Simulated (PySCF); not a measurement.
**Hs(80+): ionisation energy**

Hs(80+) [Ar] 3d10 (1S) → Hs(81+) [Ar] 3d9 (2D), as a difference of total energies. Calculation: PySCF 2.14, in an uncontracted even-tempered set (16 s from 30 bohr⁻², ratio 2.5; 13 p from 38 bohr⁻², ratio 2.5; 7 d from 38 bohr⁻², ratio 2.5; 4 f from 150 bohr⁻², ratio 2.7; 3 g from 230 bohr⁻², ratio 2.7); scalar relativity by spin-free X2C-1e. Correlated levels: outer shells: [Ne] frozen; virtual orbitals above 40 to 60 times the deepest correlated orbital energy dropped. The calculations carry no spin-orbit coupling.

| method | ionisation energy (eV) |
| --- | --- |
| UHF | 11366.6 |
| LDA | 11359.5 |
| PBE | 11358.9 |
| PBE0 | 11361.5 |
| r2SCAN | 11362.8 |
| B97-3 | 11362.3 |
| PBEsol | 11358.7 |

**Question.** Estimate what MP2 (outer shells) gives.

**Answer.** 11368.3 eV, closest to UHF among the rows shown.

**Question.** Estimate what SCS-MP2 (outer shells) gives.

**Answer.** 11368.0 eV, closest to UHF among the rows shown.

A first-order spin-orbit estimate (lowest level to lowest level, LS coupling) adds -159.2 eV.

Breit and QED terms and the two-electron picture change are absent.

For comparison: 11200 ± 150 eV (theoretical estimate listed by NIST; NIST Atomic Spectra Database, ionization energies).
